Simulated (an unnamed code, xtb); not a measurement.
**FH5OSi2Sn: which of two structures lies lower**

We compare a, a singlet given by its coordinates, with b, `F[Si@@H]1O[SiH2][SnH2]1`, a singlet. Both are isolated molecules in the gas phase, relaxed with B3LYP-D3(BJ)/def2-SVP.

a (Å):

```xyz
10

F     1.1375   -2.5667    1.3028
O    -0.4054   -1.3305   -0.4238
Si   -0.2459   -2.7390    0.3766
Si    0.3646    0.1978   -0.2758
Sn    2.0099   -0.2189    1.8407
H     0.0200   -3.8746   -0.5328
H     0.5108   -0.1681    2.8276
H    -0.7182    1.2192   -0.1192
H    -1.3424   -3.0000    1.3344
H     0.9960    0.4617   -1.6074
```

Close contacts (Å): F1–Si3 1.67, O2–Si3 1.63, O2–Si4 1.72, Si4–Sn5 2.71, Si3–H6 1.48, Si3–H9 1.48, Si4–H8 1.50, Si4–H10 1.50, Sn5–H7 1.80.

b (Å):

```xyz
10

F     0.9091    0.5257    2.4887
O     0.6008   -2.0368    1.6952
Si   -0.1353   -0.5355    1.8290
Si    0.9591   -2.5545    0.1128
Sn   -0.2432   -0.4100   -0.7707
H    -1.2973   -0.6048    2.7510
H     0.3165   -3.8735   -0.1430
H     2.4312   -2.6800   -0.0757
H    -1.7661   -0.6076   -1.5413
H     0.6411    0.8178   -1.5800
```

Question: Estimate E(b) − E(a) at the level CCSD(T)/def2-SVP + ΔMP2/def2-TZVPP.

Answer: Calculated at CCSD(T)/def2-SVP + ΔMP2/def2-TZVPP: E(b) − E(a) = +0.107 eV, so structure a lies lower.

Level by level:

```tsv
level	geometry	E(b) − E(a) (eV)	departure from the last row (eV)	job, with rough time for the two
B3LYP-D3(BJ)/def2-SVP	B3LYP-D3(BJ)/def2-SVP	+0.406	+0.299	optimisation, 3.6 min
HF/def2-SVP	B3LYP-D3(BJ)/def2-SVP	+0.514	+0.407	part of the CCSD(T) run
MP2/def2-SVP	B3LYP-D3(BJ)/def2-SVP	+0.182	+0.075	part of the CCSD(T) run
CCSD(T)/def2-SVP	B3LYP-D3(BJ)/def2-SVP	+0.272	+0.166	single point
CCSD(T)/def2-SVP + ΔMP2/def2-TZVPP	B3LYP-D3(BJ)/def2-SVP	+0.107		single point, 67 s
```

None of the levels shown reverses the order. The largest departure from CCSD(T)/def2-SVP + ΔMP2/def2-TZVPP is that of HF/def2-SVP, 0.407 eV. Levels run at GFN2-xTB geometries aren't shown. The last row adds to CCSD(T) the change of the MP2 difference between the two basis sets, here −0.166 eV, a large step that makes the value less sure.

With harmonic frequencies from B3LYP-D3(BJ)/def2-SVP (ideal gas, rigid rotor, one conformer each, 298.15 K, 1 atm): on the last row, ΔE + ΔZPE = +0.083, ΔH = +0.076, ΔG = +0.119 eV.

The correlated steps freeze 16 core orbitals; the filled d shell of Sn is correlated, in a basis made for valence electrons. Atoms past krypton carry core potentials in the def2 sets and no spin–orbit term is included. Codes used: unnamed code; the last row on 2 threads of Intel(R) Xeon(R) Platinum 8259CL CPU @ 2.50GHz (Skylake/Cascade Lake) on a shared host.
